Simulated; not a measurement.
Consider the redistribution: `C[Si](O)(F)S` + `[NH2][Ga]([Br])[Br]` → `C[Si](F)(S)Br` + `[NH2][Ga]([OH])[Br]`.

Isolated molecules relaxed with PBE0-D4/def2-TZVP; ΔE leaves out vibrations. CCSD(T)/CBS adds triple-zeta CCSD(T) − MP2 to the extrapolated MP2 energy (def2 sets, frozen cores). Functionals use def2-TZVPP. For Br, Ga outer-core shells are correlated without core-valence functions, which leaves a few kJ/mol of doubt a bond. Scalar relativity is left out up to krypton. Each species was taken in one conformer, which may not be the lowest.

`C[Si](O)(F)S`:

Z-matrix (Å, degrees):
```
C
Si 1 1.845
H 1 1.093 2 110.3
H 1 1.092 2 110.8 3 -119.6
H 1 1.092 2 110.6 3 120.0
O 2 1.635 1 114.6 3 -63.4
F 2 1.602 1 107.9 3 54.7
S 2 2.118 1 108.8 3 175.5
H 6 0.959 2 117.2 1 92.3
H 8 1.344 2 93.4 1 166.8
```

`[NH2][Ga]([Br])[Br]`:

```xyz
6

N    -0.692   -0.596    0.602
Ga    0.436    0.379   -0.394
Br    2.201   -0.614   -1.420
Br    0.095    2.609   -0.649
H    -1.471   -0.198    1.097
H    -0.568   -1.580    0.765
```

`C[Si](F)(S)Br`:

```xyz
9

C     1.123    0.181    0.374
Si   -0.708    0.095    0.164
F    -1.269   -0.969    1.209
S    -1.351   -0.397   -1.792
Br   -1.656    2.038    0.612
H     1.369    0.446    1.405
H     1.574   -0.789    0.148
H     1.547    0.929   -0.296
H    -0.631   -1.534   -1.823
```

`[NH2][Ga]([OH])[Br]`:

Cartesian coordinates in Å:
```
N -0.036 -0.882 -0.926
Ga -0.296 0.469 0.243
O 0.921 1.032 1.407
Br -2.247 1.628 0.206
H 0.713 -1.547 -0.833
H -0.802 -1.245 -1.468
H 1.747 0.545 1.372
```

```tsv
level	ΔE (kJ/mol)	difference from CCSD(T)/CBS
B97M-V	90.6	5.0
PBE	81.8	-3.8
r2SCANh	91.2	5.6
CAM-B3LYP	94.3	8.7
MP2/def2-SVP	85.6	0.0
CCSD(T)/def2-SVP	87.2	1.6
HF/def2-TZVPP	109.0	23.4
MP2/def2-TZVPP	85.1	-0.5
MP2/def2-QZVPP	82.9	-2.7
CCSD/CBS(def2)	88.8	3.2
CCSD(T)/CBS	85.6	0
```

Task: What do rigid-rotor, harmonic-oscillator terms from PBE0-D4/def2-TZVP frequencies (298.15 K, 1 bar) make of the CCSD(T)/CBS value? (Best estimate.)

Result: The calculation gave: ΔZPE = +0.3 kJ/mol, ΔH = +84.9 kJ/mol, ΔS = -11 J/(mol·K), ΔG = +88.1 kJ/mol. Modes under 50 cm⁻¹ make the entropy rough.

Largest T1 diagnostic among the species: 0.011.

Leaving LDA and LC-ωPBE aside and taking each functional with its dispersion term where it has one, the values, not all of them listed here, spread over 20.2 kJ/mol, from revPBE-D4 to BHLYP-D4. LDA lies +4.1 kJ/mol from PBE without D4. In def2-TZVPP, CCSD(T) changes the Hartree–Fock value by −20.1 kJ/mol (the triples alone add −3.1 kJ/mol) and MP2 changes it by −23.9 kJ/mol.

CCSD(T)/CBS has its own doubt, a few kJ/mol and more with outer-core shells, so smaller differences from it don't rank the levels.

Wall-clock times of runs on species here (6 to 10 atoms): revPBE-D4/def2-TZVPP single point (4 runs), 0.85 to 2.3 s each; LC-wPBE/def2-TZVPP single point (4 runs), 1.3 to 3.1 s each; BHLYP-D4/def2-TZVPP single point (4 runs), 1.6 to 4.5 s each; B97M-V/def2-TZVPP single point (4 runs), 3.1 to 11 s each; PBE0-D4/def2-TZVP relaxation (4 runs), 15 to 45 s each; CCSD(T)/def2-TZVPP single point (4 runs), 24 s to 3.5 min each. They ran on 4 threads of various Arm Neoverse and Intel Xeon processors. The hosts were shared with other jobs. The program was a development build.
